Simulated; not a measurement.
Reactions of Cl2GeH2O, SMILES `[OH][GeH]([Cl])[Cl]`.

Calculated with an electronic-structure code (gas phase, PBE0-D4/def2-TZVP geometries, no zero-point term in ΔE). CCSD(T)/CBS is the MP2 limit (def2-TZVPP, def2-QZVPP) plus CCSD(T) − MP2 in def2-TZVPP, frozen cores. This one scheme is used for every species. Functionals use def2-TZVPP. No spin–orbit coupling; open shells (•) take unrestricted orbitals. For Br, Ge outer-core shells are correlated without core-valence functions, which leaves a few kJ/mol of doubt a bond. Scalar relativity is left out up to krypton. One conformer a species, not always the lowest.

```
                                                   reaction  B2PLYP (kJ/mol)  ωB97M-V (kJ/mol)
  `[OH][GeH]([Cl])[Cl]` + H₂O → `[OH][GeH]([OH])[Cl]` + HCl               31                34
`[OH][GeH]([Cl])[Cl]` + CH₃OH → `C[O][GeH]([OH])[Cl]` + HCl               32                34
  `[OH][GeH]([Cl])[Cl]` + HBr → `[Cl][GeH]([Cl])[Br]` + H₂O              -32               -35
         `[OH][GeH]([Cl])[Cl]` → `[Cl][GeH][Cl]`• + `[OH]`•              438               444
  `[OH][GeH]([Cl])[Cl]` + HCl → `[Cl][GeH]([Cl])[Cl]` + H₂O              -26               -29
               `[OH][GeH]([Cl])[Cl]` → `[Cl][Ge][Cl]` + H₂O               77                80
  `[OH][GeH]([Cl])[Cl]` + H₂S → `[SH][GeH]([Cl])[Cl]` + H₂O               -1                -5
```

(1) Give the CCSD(T)/CBS values in the same order. (An estimate is asked.)

Largest T1 diagnostic: 0.013, for `[Cl][GeH][Cl]`•.

Answers

(1) The calculation gave: 34, 29, -38, 461, -30, 81, -9 kJ/mol.

Wall times of runs on species here (2 to 10 atoms): PBE0-D4/def2-TZVPP single point (14 runs), 0.2 to 7 s each on 2 to 4 threads; PBE0-D4/def2-TZVP vibrational analysis (14 runs), 0.8 s to 3.1 min each on 2 to 4 threads, plus one NVIDIA H100 GPU for one of the runs. They ran on various AMD EPYC, Arm Neoverse and Intel Xeon processors (where recorded). Some hosts and some GPUs were shared, and the program was a development build.
